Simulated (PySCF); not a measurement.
The PySCF input:
```python
from pyscf import gto, scf, mcscf, mrpt
import numpy

mol = gto.Mole()
mol.atom = '''
    B    -0.153199   -0.108248    0.079549
    C    -1.027079   -0.598999    1.230688
    C    -1.695363   -0.965211    2.160978
    H    -2.284209   -1.289861    2.969849
    C     0.986366    0.863760    0.405896
    C     1.884074    1.626891    0.648773
    H     2.664681    2.293890    0.878758
    O    -0.430612   -0.553578   -1.148523
    C     0.268789   -0.204445   -2.309975
    H     0.670735   -1.114682   -2.762805
    H    -0.429266    0.258726   -3.012355
    H     1.088235    0.489813   -2.101165
'''
mol.basis = 'sto-3g'
mol.charge = 0
mol.spin = 0
mol.verbose = 4
mol.build()

mf = scf.RHF(mol)
mf.kernel()
mc = mcscf.CASCI(mf, 3, 4)
mc.fix_spin_(ss=0.0)
mc.kernel()
occ = numpy.linalg.eigvalsh(mc.fcisolver.make_rdm1(mc.ci, mc.ncas, mc.nelecas))[::-1]
ss = mc.fcisolver.spin_square(mc.ci, mc.ncas, mc.nelecas)[0]
print('natural occupations', occ.round(4), ' <S^2>', round(ss, 4))
e2 = mrpt.NEVPT(mc).kernel()
print('E(NEVPT2) = %.10f' % (mc.e_tot + e2))
```

Q: Estimate the SCF-reference HOMO-LUMO gap that CASCI(4,3)+NEVPT2/STO-3G in PySCF returns for this input.

A: 14.66 eV

Q: Give the natural occupations of the active orbitals at the level CASCI(4,3)+NEVPT2/STO-3G.

A: 2.00, 2.00, 0.00

Q: Estimate the NEVPT2 correction that CASCI(4,3)+NEVPT2/STO-3G returns for this input.

A: -0.4173 Eh

Q: What is the computed total energy (CASCI(4,3)+NEVPT2/STO-3G)?

A: -288.4759 Eh

Q: What is the computed SCF-reference HOMO energy (CASCI(4,3)+NEVPT2/STO-3G)?

A: -8.77 eV

Q: Give the SCF-reference dipole moment at the level CASCI(4,3)+NEVPT2/STO-3G.

A: 1.54 D
